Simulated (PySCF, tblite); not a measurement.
Isomers of C6H9FSSi, one GFN2-xTB conformer each. Single-point energies are computed at PBE0/pcSseg-1 (PySCF, gas phase, no added dispersion term), electronic only.

Question: Rank them by PBE0/pcSseg-1 energy, lowest first (kJ/mol).
A. `[CH3:1][C:2]#[C:3][C@@:4]1([F:5])[CH2:6][SiH2:7][S:8][CH2:9]1` with C3–C4–C6–Si7 75°, C4–C6–Si7–S8 24°, C6–Si7–S8–C9 2°, Si7–S8–C9–C4 -28°
B. `[CH:1]#[C:2][C@@H:3]([CH3:4])[C@H:5]1[S:6][CH2:7][Si@@H:8]1[F:9]` with C2–C3–C5–S6 63°
C. `[CH:1]#[C:2][C@@H:3]([CH3:4])[C@@H:5]1[S:6][CH2:7][Si@H:8]1[F:9]` with C2–C3–C5–S6 169°

Answer: C (0.0), B (4.3), A (46.1).

As drawn, the lowest has a four-membered ring and an Si–F bond, which the highest lacks. Neighbours about 10 kJ/mol apart or less (C#C[C@@H](C)[C@@H]1SC[Si@H]1F and C#C[C@@H](C)[C@H]1SC[Si@@H]1F) can change places with a better method, another conformer or zero-point energy. C#C[C@@H](C)[C@@H]1SC[Si@H]1F and C#C[C@@H](C)[C@H]1SC[Si@@H]1F are stereoisomers, 4.3 kJ/mol apart in the conformers taken. GFN2-xTB itself gives, in the same order: 15.0, 18.9, 0.0. GFN2-xTB puts CC#C[C@@]1(F)C[SiH2]SC1 lowest instead; measured from each level's own lowest isomer, the values differ by up to 46.1 kJ/mol (CC#C[C@@]1(F)C[SiH2]SC1: 0.0 against 46.1).

Question: Which frontier levels, dipoles and rotational constants go with these structures?

Answer: 
```json
{"SMILES": "C#C[C@@H](C)[C@@H]1SC[Si@H]1F", "HOMO (eV, PBE0/pcSseg-1)": "-6.67", "LUMO (eV)": "-0.25", "dipole (D)": "1.36", "A, B, C (MHz)": "1489, 997.8, 650.8"}
{"SMILES": "C#C[C@@H](C)[C@H]1SC[Si@@H]1F", "HOMO (eV, PBE0/pcSseg-1)": "-6.58", "LUMO (eV)": "-0.25", "dipole (D)": "1.62", "A, B, C (MHz)": "1795, 853.1, 628.1"}
{"SMILES": "CC#C[C@@]1(F)C[SiH2]SC1", "HOMO (eV, PBE0/pcSseg-1)": "-6.84", "LUMO (eV)": "-0.02", "dipole (D)": "2.02", "A, B, C (MHz)": "1448, 881.0, 753.8"}
```

Question: What happens when harmonic zero-point energies from GFN2-xTB frequencies are added?

Answer: 
```csv
SMILES,ZPE (kJ/mol),electronic (kJ/mol),with ZPE (kJ/mol)
C#C[C@@H](C)[C@@H]1SC[Si@H]1F,340.6,0.0,0.0
C#C[C@@H](C)[C@H]1SC[Si@@H]1F,340.5,4.3,4.2
CC#C[C@@]1(F)C[SiH2]SC1,337.1,46.1,42.7
```

The zero-point energies span 3.5 kJ/mol. The order is unchanged.

Question: As an exercise, what shares would exp(−E/RT) give at 1000 K from these electronic energies alone (no entropy, no degeneracies)?

Answer: RT = 8.314 kJ/mol: C#C[C@@H](C)[C@@H]1SC[Si@H]1F 62.5 %, C#C[C@@H](C)[C@H]1SC[Si@@H]1F 37.3 %, CC#C[C@@]1(F)C[SiH2]SC1 0.2 %.

Wall times with 18 atoms in the input: PBE0/pcSseg-1 NMR shielding in PySCF (3 runs), 69 to 86 s each. They ran on one thread of Arm Neoverse N1. The times give a sense of scale. The hosts were shared with other jobs.
